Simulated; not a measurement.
Ligand exchange: AlH(CH3)(SH) + CH4S2Zn → Al(CH3)(SH)2 + CH4SZn

Species: AlH(CH3)(SH), singlet; CH4S2Zn `C[S][Zn][SH]`, singlet; Al(CH3)(SH)2, singlet; CH4SZn `C[S][ZnH]`, singlet. The partners trade H for SH: Al–H and Zn–SH bonds give way to Al–SH and Zn–H.

Shapes, held fixed at every level: PBE0-D4/def2-TZVP. Flexible molecules stand in one conformer, not always the lowest. Programs: an electronic-structure code. Electronic energies: no zero-point or thermal term.

**Question.** Estimate ΔE of this reaction.

**Answer.** wB97M-V/def2-TZVPP gives ΔE = -22.5 kJ/mol; the levels span -23.9 to -10.9. The median of the levels is -22.2. No measured value is set beside it here. Relativity is left out for Zn. Core time is wall time times threads, on shared x86 and Arm servers, and rough.

```json
{"level": "HF/def2-TZVPP", "kind": "Hartree–Fock", "ΔE (kJ/mol)": "-10.9", "core time (sum over the molecules)": "–"}
{"level": "PBE-D4/def2-TZVPP", "kind": "GGA", "ΔE (kJ/mol)": "-23.5", "core time (sum over the molecules)": "27 s"}
{"level": "r2SCAN-D4/def2-TZVPP", "kind": "meta-GGA", "ΔE (kJ/mol)": "-23.9", "core time (sum over the molecules)": "49 s"}
{"level": "B3LYP-D4/def2-TZVPP", "kind": "global hybrid", "ΔE (kJ/mol)": "-22.0", "core time (sum over the molecules)": "50 s"}
{"level": "PBE0-D4/def2-TZVPP", "kind": "global hybrid", "ΔE (kJ/mol)": "-22.2", "core time (sum over the molecules)": "32 s"}
{"level": "wB97X-V/def2-TZVPP", "kind": "range-separated hybrid", "ΔE (kJ/mol)": "-20.4", "core time (sum over the molecules)": "82 s"}
{"level": "wB97M-V/def2-TZVPP", "kind": "range-separated hybrid", "ΔE (kJ/mol)": "-22.5", "core time (sum over the molecules)": "2 min"}
```

Run times: 24 timed runs behind this (inputs of 7 to 9 atoms) took 2.1 s to 2.4 min of wall time each (median 6.3 s), on 2 to 4 threads of AMD EPYC 7R13 or Arm Neoverse V2 (where recorded), plus one NVIDIA H100 GPU for one of the runs. Some hosts and some GPUs were shared, so the times are rough. The program was a development build.
